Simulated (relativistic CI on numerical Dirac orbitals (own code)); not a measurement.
**Lr CII: computed level list**

These numbers are calculated, not measured: Dirac-Coulomb-Breit CI, orbitals from a KLI potential per configuration, QED by a radiative potential, unscaled Slater integrals (own radial code, finite nucleus).

CI space: 1s², 1s2s, 1s2p, 1s3s, 1s3p, 1s3d, 1s4s, 1s4p, 1s4d, 1s4f, 1s5s, 1s5p, 1s5d, 1s5f, 1s5g, 1s6s, 1s6p, 1s6d, 2s². Levels of other configurations are missing.

```csv
No.,Configuration,Term,J,E (eV),%,Next component (%),jj configuration (%)
1,1s²,¹S,0,0,100,,closed (100)
2,1s2s,³S,1,125523,100,,1s 2s (100)
3,1s2p,³P°,1,125651,67,33 ¹P°,1s 2p1/2 (100)
4,1s2p,³P°,0,125840,100,,1s 2p1/2 (100)
5,1s2s,¹S,0,125881,100,,1s 2s (100)
6,1s2p,³P°,2,133385,100,,1s 2p3/2 (100)
7,1s2p,¹P°,1,133457,67,33 ³P°,1s 2p3/2 (100)
8,1s3s,³S,1,151258,100,,1s 3s (100)
9,1s3p,³P°,1,151286,67,33 ¹P°,1s 3p1/2 (100)
10,1s3p,³P°,0,151333,100,,1s 3p1/2 (100)
11,1s3s,¹S,0,151352,100,,1s 3s (100)
12,1s3p,³P°,2,153594,100,,1s 3p3/2 (100)
13,1s3d,³D,2,153600,60,40 ¹D,1s 3d3/2 (100)
14,1s3d,³D,1,153611,100,,1s 3d3/2 (100)
15,1s3p,¹P°,1,153617,67,33 ³P°,1s 3p3/2 (100)
16,1s3d,³D,3,154138,100,,1s 3d5/2 (100)
17,1s3d,¹D,2,154145,60,40 ³D,1s 3d5/2 (100)
18,1s4s,³S,1,159885,100,,1s 4s (100)
19,1s4p,³P°,1,159896,67,33 ¹P°,1s 4p1/2 (100)
20,1s4p,³P°,0,159914,100,,1s 4p1/2 (100)
21,1s4s,¹S,0,159923,100,,1s 4s (100)
22,1s4p,³P°,2,160853,100,,1s 4p3/2 (100)
23,1s4d,³D,2,160855,60,40 ¹D,1s 4d3/2 (100)
24,1s4d,³D,1,160860,100,,1s 4d3/2 (100)
25,1s4p,¹P°,1,160863,67,33 ³P°,1s 4p3/2 (100)
26,1s4f,³F°,3,161085,57,43 ¹F°,1s 4f5/2 (100)
27,1s4d,³D,3,161085,100,,1s 4d5/2 (100)
28,1s4f,³F°,2,161087,100,,1s 4f5/2 (100)
29,1s4d,¹D,2,161088,60,40 ³D,1s 4d5/2 (100)
30,1s4f,³F°,4,161192,100,,1s 4f7/2 (100)
```

Energies count from the lowest computed level; ° marks odd parity. Filled j subshells are mostly left out of the jj labels.

The mean weight of the leading LS term, summed over parents, in these 30 levels is 87 %, and that of the leading jj configuration (from the same eigenvectors) 100 %, so jj coupling describes them better and the LS labels are nominal.

At this charge energies of transitions that change n are usually good to better than 1 %, and those within a shell (Δn = 0) to a few per cent.

LS names give the leading component of a level, which can be under half, so a name can repeat, a term be missing and a line seem to break the LS rules.

A run of the calculation behind this took 1.5 s (wall time) on one thread (processor not recorded).
